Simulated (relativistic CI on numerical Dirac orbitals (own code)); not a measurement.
# Hyperfine structure of Th LXXXV, mass number 229

Method of calculation: Dirac-Coulomb-Breit CI, KLI orbitals optimised for each configuration, QED by a radiative potential, unscaled Slater integrals (own radial code, finite nucleus).

Configurations in the expansion (outside the closed core 1s2): 2s²2p², 2s2p³, 2p⁴, 2s²2p3s, 2p³3s, 2s²2p3p, 2p³3p, 2s²2p3d, 2p³3d, 2s2p²3s, 2s2p²3p, 2s2p²3d, 2s²2p4s, 2s²2p4p, 2s²2p4d, 2s²2p4f. Levels of other configurations are missing.

Nuclear spin I = 5/2, μ = 0.46 μN, Q = 3.11 b (tables of Stone and Pyykkö). The electronic factors are computed for point nuclear moments, without core polarisation or the Bohr-Weisskopf and QED corrections.

```csv
Level,E (10³ cm⁻¹),A (GHz),B (GHz)
2s²2p² ³P1,28889.2,-624.6,5180
2s²2p² ¹D2,29027.1,1225,10000
2s²2p² ³P2,58285.4,302.2,310
2s2p³ ⁵S°2,60948.5,2193,916
2s2p³ ³D°3,61326.3,2851,-22.8
2s2p³ ³S°1,62322.4,-3314,-2070
2s2p³ ¹D°2,62368.5,-318.9,-598
2s2p³ ³P°1,62421.2,7735,1310
```

Levels with J = 0, under 50 % of one LS term, or S terms without an open s electron are left out. Small factors come from cancelling terms and can be off by tens of per cent or more.

At this charge energies of transitions that change n are usually good to better than 1 %, and those within a shell (Δn = 0) to a few per cent.

Q: Give the hyperfine levels of 2s²2p² ³P1 relative to its centre of gravity.

A: With K = F(F + 1) − I(I + 1) − J(J + 1), E = AK/2 + B[¾K(K + 1) − I(I + 1)J(J + 1)]/[2I(2I − 1)J(2J − 1)]: F = 3/2: 5815, F = 5/2: -3523, F = 7/2: -265.6 GHz.

LS names give the leading component of a level, which can be under half, so a name can repeat, a term be missing and a line seem to break the LS rules.

The run behind this took 0.88 s (wall time) on one thread (processor not recorded).
